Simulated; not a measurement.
Q: Coherent X-ray form factor from a spherical all-electron density. Method: non-relativistic Kohn-Sham, LB94 model potential, spin-polarised, spherical densities, point nucleus; computed with a radial shooting solver on a logarithmic mesh with Libxc functionals.

sin(theta)/lambda (1/angstrom),f0 (electrons)
0.05,87.372
0.1,85.563
0.15,82.781
0.2,79.316
0.25,75.470
0.3,71.510
0.4,63.948
0.5,57.354
0.6,51.759
0.8,42.945
1,36.465
1.25,30.285
1.5,25.202
2,17.805

The species is in the configuration that NIST lists as its ground one. Which atom or ion scatters so?

A: The curium ion Cm8+, [Hg] 5f5 6p3. Extrapolating in s^2 from the first two rows gives f0(0) = 88.0, near the electron count 88; among species with that count, the fall with angle is slower the higher Z, and the table is that of Z = 96; from so few rows the species is fixed only to a neighbour or two.

Timing: the run behind this took 0.33 s of wall time on one thread (processor not recorded).
